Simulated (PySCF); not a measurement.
# Telling isomers of C$_{5}$H$_{8}$N$_{2}$O apart by NMR

PySCF 2.14.0 with density-fitted response routines calculation with shielding tensors at PBE0/pcSseg-1 (GIAO) and coordinates at the GFN2-xTB level; one conformer, non-relativistic Hamiltonian, in vacuum, averaged over atoms made equivalent by symmetry, fast rotation or ring inversion.

Chemical shifts δ = σref − σ; TMS for 1H and 13C, all at this level. Where no couplings were computed, multiplicities follow the n + 1 count of equivalent neighbours, and m marks all less simple cases (inequivalent or close neighbours, rings, F or P nearby). Shifts are as computed. Against solution values, carbons near 30 ppm lie about +3 ppm off and those near 130 ppm about +5 ppm. Of 1211 compounds with measured shifts, 218 miss one by over three times the rms of a fit or turn the order of signals round; such compounds aren't used in these exercises. OH and NH positions are gas-phase values without hydrogen bonding to other molecules.

(1) Tabulate the signals of `COc1cncn1C`, `CCOc1ncc[nH]1`, `COc1ccn(C)n1` and their relative energies.

(2) What is the quickest way to tell COc1cncn1C from COc1ccn(C)n1?

(3) What is the quickest way to tell COc1cncn1C from CCOc1ncc[nH]1?

(4) What is the quickest way to tell CCOc1ncc[nH]1 from COc1ccn(C)n1?

## Answers

(1) 
| SMILES | carbon types | δC | δH | E rel. (kcal/mol) |
| --- | --- | --- | --- | --- |
| COc1cncn1C | 1×C 2×CH 2×CH3 | 154.8, 133.0, 108.2, 58.1, 30.1 | 6.87 (m, 1H), 6.33 (m, 1H), 3.98 (s, 3H), 3.51 (s, 3H) | 11.9 |
| CCOc1ncc[nH]1 | 1×C 2×CH 1×CH2 1×CH3 | 157.7, 130.3, 113.0, 67.7, 15.9 | 7.24 (br s, 1H), 6.82 (m, 1H), 6.56 (m, 1H), 4.59 (q, 2H), 1.59 (t, 3H) | 0.0 |
| COc1ccn(C)n1 | 1×C 2×CH 2×CH3 | 169.0, 133.3, 98.5, 56.9, 39.2 | 7.14 (m, 1H), 5.85 (m, 1H), 3.99 (s, 3H), 3.88 (s, 3H) | 18.0 |

Energies are electronic energies at PBE0/pcSseg-1 on these geometries, without zero-point or thermal terms, each for the one conformer computed, which needn't be the lowest.

(2) Both give the same number of carbon signals, with the same numbers of each carbon type, so the positions decide. The first has an aromatic carbon bearing oxygen (C) at 154.8 ppm, the second an aromatic carbon bearing oxygen (C) at 169.0 ppm.

(3) Both give the same number of carbon signals, but DEPT or the intensities differ. The first has a methyl carbon bonded to O (CH3) at 58.1 ppm, the second an sp3 CH2 bonded to O at 67.7 ppm. Their most deshielded carbons lie at 154.8 and 157.7 ppm.

(4) Both give the same number of carbon signals, but DEPT or the intensities differ. The first has an sp3 CH2 bonded to O at 67.7 ppm, the second a methyl carbon bonded to O (CH3) at 56.9 ppm. Their most deshielded carbons lie at 157.7 and 169.0 ppm.

Cost: 3 timed runs behind this (PBE0/pcSseg-1 NMR shielding; inputs of 16 atoms) took 23 to 74 s of wall time each, on one thread of Arm Neoverse V1 or Intel Xeon at 2.7 GHz (where recorded). Some hosts were shared, so the times are rough.
